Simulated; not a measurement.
Reactions of CH$_{6}$GeOSi, SMILES `[GeH3][SiH]1CO1`.

Calculated with an electronic-structure code (gas phase, PBE0-D4/def2-TZVP geometries, no zero-point term in ΔE). CCSD(T)/CBS is the MP2 limit (def2-TZVPP, def2-QZVPP) plus CCSD(T) − MP2 in def2-TZVPP, frozen cores. This one scheme is used for every species. DFT in def2-TZVPP. For As, Ge outer-core shells are correlated without core-valence functions, which leaves a few kJ/mol of doubt a bond. Scalar relativity is left out up to krypton. Each species was taken in one conformer, which may not be the lowest.

```tsv
reaction	ωB97M-V (kJ/mol)	MP2/CBS(def2) (kJ/mol)	HF/CBS(def2) (kJ/mol)
`[GeH3][SiH]1CO1` + `[AsH3]` → `[AsH2][SiH]1CO1` + GeH₄	-17	-21	-17
`[GeH3][SiH]1CO1` + `Cl[SiH2][NH][GeH3]` → `Cl[SiH2][SiH]1CO1` + `[GeH3][NH][GeH3]`	95	94	89
`[GeH3][SiH]1CO1` + HCl → `Cl[SiH]1CO1` + GeH₄	-90	-90	-105
`[GeH3][SiH]1CO1` + `N[SiH2]SS` → `SS[SiH]1CO1` + `N[SiH2][GeH3]`	10	11	10
`[GeH3][SiH]1CO1` + `O[Si@H](Cl)C[Si@@H](O)F` → `F[Si]1([GeH3])CO1` + `O[SiH2]C[SiH](O)Cl`	11	11	14
`[GeH3][SiH]1CO1` + `NB([SiH3])C[SiH3]` → `[SiH3]C[SiH]1CO1` + `N[B]([SiH3])[GeH3]`	13	11	13
`[GeH3][SiH]1CO1` + `CN1C=C1` → `[GeH3][N]1C=C1` + `C[SiH]1CO1`	-39	-45	-42
`[GeH3][SiH]1CO1` + `BOC(=C)N` → `C=C(N)[O][GeH3]` + `B[SiH]1CO1`	138	139	128
`[GeH3][SiH]1CO1` + `B[SiH](F)C=C` → `C=C[SiH](F)[GeH3]` + `B[SiH]1CO1`	-4	-3	4
`[GeH3][SiH]1CO1` + `SS` → `SS[SiH]1CO1` + GeH₄	-54	-59	-52
```

(1) Give the CCSD(T)/CBS values in the same order. (Estimate.)

Largest T1 diagnostic: 0.018, for `B[SiH]1CO1`.

## Answers

(1) The program gave: -16, 91, -84, 11, 12, 12, -38, 137, -3, -52 kJ/mol.

Wall-clock times of runs on species here (2 to 15 atoms): PBE0-D4/def2-TZVPP single point (27 runs), 0.2 to 8 s each on 2 to 4 threads, plus one NVIDIA H100 GPU for 3 of the runs; CCSD(T)/def2-TZVPP single point (27 runs), 0.25 s to 7.1 min each on 2 to 4 threads, plus one NVIDIA H100 GPU for 3 of the runs. They ran on various AMD EPYC, Arm Neoverse and Intel Xeon processors (where recorded). Some hosts and some GPUs were shared with other jobs. The program was a development build.
